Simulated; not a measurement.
Ag, 47 electrons, occupied as [Kr] 4d10 5s1 (the NIST ground configuration). All-electron calculation, scalar-relativistic Kohn-Sham, PBE, spin-polarised, spherical densities, point nucleus; open shells are filled with parallel spins first (spin-orbit coupling, left out, can overturn this in heavy ions). Program: a radial shooting solver on a logarithmic mesh with Libxc functionals.

X-ray form factor f0, the Fourier transform of the density (f0(0) = 47):

| sin(theta)/lambda (1/angstrom) | f0 (electrons) |
|---|---|
| 0.05 | 46.150 |
| 0.1 | 43.963 |
| 0.15 | 41.111 |
| 0.2 | 38.080 |
| 0.25 | 35.127 |
| 0.3 | 32.383 |
| 0.4 | 27.732 |
| 0.5 | 24.219 |
| 0.6 | 21.628 |
| 0.8 | 18.047 |
| 1 | 15.284 |
| 1.25 | 12.208 |
| 1.5 | 9.676 |
| 2 | 6.643 |

Cost: the calculation behind this took 0.29 s of wall time on one thread (processor not recorded).
